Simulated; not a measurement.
Cn, configuration [Hg] 5f14 6p5.75 6d10 7s2 7d0.25 (fractional occupations, a model configuration).

Calculated with a radial shooting solver on a logarithmic mesh with Libxc functionals: scalar-relativistic Kohn-Sham, LDA (Slater exchange, Perdew-Wang correlation), spin-polarised, spherical densities, finite nucleus; open shells are filled with parallel spins first (spin-orbit coupling, left out, can overturn this in heavy ions); Fermi nuclear charge, rms radius 6.07 fm (estimated from 0.836 A^(1/3) + 0.57 fm).

Energy parts (eV):
total: -1275842.55
kinetic: 1687389.07
electron-nucleus: -3399852.69
Hartree: 454600.71
exchange-correlation: -17979.64

Orbitals (lengths in bohr, moments of r in powers of bohr; <r^-3> diverges for s and p1/2; r(90%) holds 90 % of the orbital's charge):
| orbital | occ. | eigenvalue (eV) | r(90%) | <r^-3> | <r^4> | <r^2> |
|---|---|---|---|---|---|---|
| 1s up | 1 | -192011.5 | 0.0187 | - | 6.236e-08 | 0.0001408 |
| 1s down | 1 | -192011.5 | 0.0187 | - | 6.236e-08 | 0.0001408 |
| 2s up | 1 | -39084.09 | 0.0653 | - | 7.589e-06 | 0.002047 |
| 2s down | 1 | -39084.08 | 0.0653 | - | 7.589e-06 | 0.002047 |
| 2p up | 3 | -29385.44 | 0.0685 | 116000 | 9.219e-06 | 0.002131 |
| 2p down | 3 | -29385.42 | 0.0685 | 116000 | 9.219e-06 | 0.002131 |
| 3s up | 1 | -10469.76 | 0.159 | - | 0.0002705 | 0.01333 |
| 3s down | 1 | -10469.75 | 0.159 | - | 0.0002705 | 0.01333 |
| 3p up | 3 | -7882.577 | 0.176 | 30530 | 0.0004019 | 0.01601 |
| 3p down | 3 | -7882.563 | 0.176 | 30530 | 0.0004019 | 0.01601 |
| 3d up | 5 | -6307.870 | 0.167 | 2681 | 0.0003246 | 0.01369 |
| 3d down | 5 | -6307.855 | 0.167 | 2681 | 0.0003246 | 0.01369 |
| 4s up | 1 | -2985.049 | 0.328 | - | 0.005052 | 0.05955 |
| 4s down | 1 | -2985.029 | 0.328 | - | 0.005052 | 0.05955 |
| 4p up | 3 | -2147.862 | 0.371 | 8861 | 0.008228 | 0.07552 |
| 4p down | 3 | -2147.840 | 0.371 | 8861 | 0.008228 | 0.07552 |
| 4d up | 5 | -1549.188 | 0.392 | 733.5 | 0.01002 | 0.08148 |
| 4d down | 5 | -1549.165 | 0.392 | 733.5 | 0.01002 | 0.08148 |
| 4f up | 7 | -992.8444 | 0.384 | 172.2 | 0.009104 | 0.07364 |
| 4f down | 7 | -992.8232 | 0.384 | 172.2 | 0.009104 | 0.07364 |
| 5s up | 1 | -772.1066 | 0.637 | - | 0.07287 | 0.2293 |
| 5s down | 1 | -772.0679 | 0.637 | - | 0.07287 | 0.2293 |
| 5p up | 3 | -492.6964 | 0.742 | 2542 | 0.1339 | 0.3087 |
| 5p down | 3 | -492.6561 | 0.742 | 2542 | 0.1339 | 0.3087 |
| 5d up | 5 | -274.7904 | 0.853 | 185.4 | 0.2306 | 0.3970 |
| 5d down | 5 | -274.7378 | 0.852 | 185.4 | 0.2305 | 0.3970 |
| 6s up | 1 | -139.1318 | 1.30 | - | 1.278 | 0.9552 |
| 6s down | 1 | -138.9711 | 1.30 | - | 1.277 | 0.9550 |
| 5f up | 7 | -75.7618 | 1.07 | 31.47 | 0.5730 | 0.5850 |
| 5f down | 7 | -75.6759 | 1.07 | 31.49 | 0.5723 | 0.5846 |
| 6p up | 3 | -64.3231 | 1.66 | 506.8 | 3.344 | 1.515 |
| 6p down | 2.75 | -64.1473 | 1.66 | 506.6 | 3.350 | 1.516 |
| 7s up | 1 | -11.5026 | 3.53 | - | 67.36 | 6.563 |
| 7s down | 1 | -11.4756 | 3.53 | - | 67.67 | 6.578 |
| 6d up | 5 | -10.7342 | 2.62 | 20.21 | 21.61 | 3.464 |
| 6d down | 5 | -10.6276 | 2.63 | 20.10 | 21.88 | 3.482 |
| 7d up | 0.25 | -0.2877 | 32.2 | 0.001756 | 470000 | 590.9 |
| 7d down | 0 | -0.2562 | 32.9 | 0.001738 | 510900 | 614.2 |

The highest occupied level is 7d up at -0.288 eV. Spin moment in Bohr magnetons: 0.5. The spin density at the nucleus is -2.662 e/bohr^3 (1s -2.733, 2s 0.916, 3s 0.784, 4s 0.099, 5s 0.108, 6s -9.350, 7s 7.514). Summed over all electrons, <r^2> = 223.4 bohr^2, which gives a Langevin (diamagnetic) susceptibility term of -177 x 10^-6 cm^3/mol.

Cost: the run behind this took 0.55 s of wall time on one thread (processor not recorded).
